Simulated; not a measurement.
Reactions of GaH₅O₃Si (`[OH][Ga]([OH])[O][SiH3]`).

Gas-phase electronic energies from the program, PBE0-D4/def2-TZVP geometries. CBS: MP2 limit from def2 TZ/QZ plus the TZ coupled-cluster correction, frozen cores. This one scheme is used for every species. Functionals use def2-TZVPP. B3LYP here is the variant with VWN-RPA as its local correlation; programs differ in this. Elements past krypton have def2 core potentials. For As, Br, Ga, In outer-core shells are correlated without core-valence functions, which leaves a few kJ/mol of doubt a bond. Scalar relativity is left out up to krypton. One conformer a species, not always the lowest.

```csv
reaction,B3LYP-D4 (kJ/mol),ωB97M-V (kJ/mol),HF/CBS(def2) (kJ/mol),B2PLYP (kJ/mol),CCSD(T)/CBS(def2) (kJ/mol)
`[OH][Ga]([OH])[O][SiH3]` + `N[SiH](N)Cl` → `N[SiH](Cl)N[SiH3]` + `[OH][Ga]([OH])[OH]`,47,44,65,50,45
`[OH][Ga]([OH])[O][SiH3]` + H₂S → `[OH][Ga]([SH])[O][SiH3]` + H₂O,-35,-35,-23,-29,-37
`[OH][Ga]([OH])[O][SiH3]` + `CC(C)CCO` → `C[CH](C)[Ga]([OH])[OH]` + `OCCO[SiH3]`,116,122,141,125,124
`[OH][Ga]([OH])[O][SiH3]` + `C=CCC=O` → `O=[CH][Ga]([OH])[OH]` + `C=CCO[SiH3]`,157,162,184,166,169
`[OH][Ga]([OH])[O][SiH3]` + `[CH3][AlH][O][SiH2]C` → `[CH3][AlH][O][SiH2][SiH3]` + `C[O][Ga]([OH])[OH]`,205,215,235,216,215
`[OH][Ga]([OH])[O][SiH3]` + `OC[AsH2]` → `OC([SiH3])[AsH2]` + `[OH][Ga]([OH])[OH]`,109,104,139,113,105
`[OH][Ga]([OH])[O][SiH3]` + `[F][InH2]` → `[OH][Ga]([OH])[F]` + `[SiH3][O][InH2]`,10,7,9,6,6
`[OH][Ga]([OH])[O][SiH3]` + HBr → `[OH][Ga]([Br])[O][SiH3]` + H₂O,-70,-71,-73,-66,-71
`[OH][Ga]([OH])[O][SiH3]` + `CC(F)Br` → `CC(F)([SiH3])Br` + `[OH][Ga]([OH])[OH]`,121,117,157,126,118
`[OH][Ga]([OH])[O][SiH3]` + `S=CS` → `[OH][Ga]([SH])[O][SiH3]` + `OC=S`,-20,-25,-25,-15,-15
```

Largest T1 diagnostic: 0.018, for `S=CS`.

Wall times of runs on species here (2 to 18 atoms): PBE0-D4/def2-TZVPP single point (27 runs), 0.2 to 8.5 s each on 2 to 4 threads, plus one NVIDIA H100 GPU for 2 of the runs; PBE0-D4/def2-TZVP vibrational analysis (16 runs), 0.8 s to 3.1 min each on 2 to 4 threads, plus one NVIDIA H100 GPU for 2 of the runs. They ran on various AMD EPYC, Arm Neoverse and Intel Xeon processors (where recorded). Some hosts and some GPUs were shared, so the times are rough. The program was a development build.
